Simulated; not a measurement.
Isolated molecules relaxed with PBE0-D4/def2-TZVP; ΔE leaves out vibrations. CCSD(T)/CBS is the MP2 limit (def2-TZVPP, def2-QZVPP) plus CCSD(T) − MP2 in def2-TZVPP, frozen cores. This one scheme is used for every species. One conformer a species, not always the lowest.

Consider the redistribution: `CBB(C)F` + `BS` → `BB(C)F` + `CBS`.

```tsv
level	ΔE (kcal/mol)
MP2/def2-TZVPP	-0.2
CCSD/CBS(def2)	-0.2
```

Question: What does CCSD(T)/CBS give? (An estimate is asked.)

Answer: Computed: 0.0 kcal/mol. The listed levels differ from it by -0.2, -0.2 kcal/mol.

Largest T1 diagnostic among the species: 0.015.

CCSD(T)/CBS has its own doubt, a few kJ/mol and more with outer-core shells, so smaller differences from it don't rank the levels.

Wall-clock times of runs on species here: PBE0-D4/def2-TZVP vibrational analysis (3 runs), 8 to 75 s each. They ran on 2 threads of AMD EPYC 7B13 or AMD EPYC 7R13 (where recorded). Some shared hosts; development build.
